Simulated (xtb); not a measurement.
xtb input:

```bash
xtb mol.xyz --gfn 2 --sp --chrg 1 --uhf 1
```
mol.xyz:
```
3

Pb     0.00287726     0.00331022     0.46954697
Cl     1.23637282     1.42415907    -1.15015183
Cl    -1.25025137    -1.44012601    -1.11472177
```

Problem. Predict the final energy.

Solution. -10.97074 Eh (GFN2-xTB).
